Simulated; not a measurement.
System: PbCl2, charge 0, multiplicity 1. SMILES: [Cl][Pb][Cl]

Atoms: Pb1, Cl2, Cl3. Bonds: Pb1-Cl2, Pb1-Cl3.

Optimised bond lengths (Å) and angles (degrees) at several levels: SVWN5/def2-TZVP with the program; B3LYP-D3(BJ)/def2-TZVP with the program; PBE0/def2-TZVP with the program.

```
coordinate   SVWN5/def2-TZVP  B3LYP-D3(BJ)/def2-TZVP  PBE0/def2-TZVP
-----------  ---------------  ----------------------  --------------
Pb1-Cl2                2.437                   2.483           2.456
Cl2-Pb1-Cl3             98.7                    99.6            99.2
```
